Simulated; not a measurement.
Breaking the P1–N2 bond in PN (multiplicity 1 held). Energies count from the point at 1.483 Å.


R- and RO- levels are restricted; in cc, def2 and unpolarised 6-31G sets they are followed outwards from rest. Active spaces are followed from rest. Curves can end on different states.

Frozen-core correlation.

The values were computed with an electronic-structure code (Gaussian basis) for Hartree–Fock, density functionals and correlated methods.

R-PBE/cc-pV(T+d)Z gives 1127.3 kJ/mol for the energy at R = 5.931 Å.

Q: How do the other levels lie against it? Give each less PBE: R-r2SCAN/cc-pV(T+d)Z, R-wB97X-V/cc-pV(T+d)Z, R-CCSD(T)/cc-pV(T+d)Z, SC-NEVPT2 on CASSCF(10,8)/cc-pV(T+d)Z, FIC-MRCISD+Q on CASSCF(10,8)/cc-pV(T+d)Z.

A: R-r2SCAN/cc-pV(T+d)Z 99.4; R-wB97X-V/cc-pV(T+d)Z 715.2; R-CCSD(T)/cc-pV(T+d)Z -1965.0; SC-NEVPT2 on CASSCF(10,8)/cc-pV(T+d)Z -573.6; FIC-MRCISD+Q on CASSCF(10,8)/cc-pV(T+d)Z -568.1 kJ/mol. 2 of 5 lie above PBE; the widest gap is to R-CCSD(T)/cc-pV(T+d)Z. That curve has turned over and lies here below its own point at 1.483 Å, which is a failure of restricted coupled cluster on a broken bond and not the bond's true energy.

Doubts at one or more of the structures used: a restricted determinant that unrestricted orbitals would lower (R-PBE/cc-pV(T+d)Z, R-r2SCAN/cc-pV(T+d)Z, R-wB97X-V/cc-pV(T+d)Z, R-CCSD(T)/cc-pV(T+d)Z); other coupled-cluster roots lie near (R-CCSD(T)/cc-pV(T+d)Z); T1 above 0.05 (R-CCSD(T)/cc-pV(T+d)Z).

The program is a quantum-chemistry and plane-wave code.
